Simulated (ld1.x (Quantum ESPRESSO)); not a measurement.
**Scattering properties, ultrasoft potential for Am (Z = 95)**

americium, ultrasoft, made with ld1.x (Quantum ESPRESSO) 7.5 (LDA (PZ), scalar-relativistic). Core [Xe] 4f14 5d10, reference 5f7 6s2 6p6 6d0 7s1.5 7p0.5. Waves: 6s (bound): rcut 1.75, rcutus 1.90 bohr; 7s (bound): rcut 1.75, rcutus 1.90 bohr; 6p (bound): rcut 2.25, rcutus 2.65 bohr; 7p (bound): rcut 2.25, rcutus 2.65 bohr; 6d (bound, empty): rcut 2.25, rcutus 2.75 bohr; 6d channel at 1.45 Ry: rcut 2.25, rcutus 2.75 bohr; 5f (bound): rcut 1.05, rcutus 1.45 bohr; 5f channel at 4.7 Ry: rcut 1.05, rcutus 1.45 bohr. Local part: all-electron potential smoothed inside 3.26 bohr (lloc = -1). Core correction: none. Augmentation charge: PSQ, radius 1.00 bohr.

The phase is arctan(r·u′/u) with u = r·R(r), unwrapped; energies in Ry, scanned from -6 to 5 Ry. A pole is an energy at which the radial function vanishes at the test radius. The pseudo phase is shifted by a multiple of π to meet the all-electron one at the reference energy, and phase errors are pseudo minus all-electron; the curves can meet again beyond the range given. Levels narrower than the energy grid can be missing from the lists of poles.

Question: For each channel, where are the poles, and over which energies does the pseudopotential scatter like the atom?

Answer:

```csv
channel,radius (bohr),reference energy (Ry),"poles, all-electron","poles, pseudo",unbroken range about the reference energy with phases within 0.05 rad,phase error 1 Ry above the reference energy (rad)
s,3.54,-0.34,"-3.80, 0.97","-3.80, 0.96",below 2.5,-0.001
p,3.54,-0.10,"-1.69, 2.27","-1.69, 2.19",below 3.3,-0.004
d,3.54,-0.15,"0.39, 4.31","0.39, 4.29",the whole range,+0.000
f,3.54,-0.26,"-0.22, 2.68","-0.22, 2.70",below 1.0,+0.016
```

Phases in the d channel:

```csv
E (Ry),all-electron,pseudo
-6.00,1.454,1.454
-5.74,1.451,1.451
-5.48,1.448,1.448
-5.22,1.445,1.445
-4.96,1.442,1.442
-4.70,1.438,1.438
-4.44,1.434,1.434
-4.18,1.430,1.430
-3.92,1.425,1.425
-3.66,1.419,1.419
-3.40,1.413,1.413
-3.14,1.406,1.406
-2.88,1.398,1.398
-2.62,1.389,1.389
-2.36,1.378,1.378
-2.10,1.365,1.365
-1.84,1.348,1.348
-1.58,1.326,1.326
-1.32,1.296,1.296
-1.06,1.250,1.250
-0.80,1.170,1.170
-0.54,0.985,0.985
-0.28,0.229,0.229
-0.02,-1.149,-1.149
0.24,-1.487,-1.487
0.50,-1.615,-1.615
0.76,-1.698,-1.698
1.02,-1.774,-1.774
1.28,-1.868,-1.868
1.54,-2.019,-2.019
1.80,-2.351,-2.352
2.06,-3.203,-3.205
2.32,-4.027,-4.029
2.58,-4.341,-4.342
2.84,-4.480,-4.481
3.10,-4.557,-4.558
3.36,-4.608,-4.609
3.62,-4.645,-4.646
3.88,-4.674,-4.675
4.14,-4.698,-4.700
4.40,-4.720,-4.722
4.66,-4.740,-4.742
4.92,-4.760,-4.763
```

The calculation behind this took 3 s on one thread (processor not recorded).
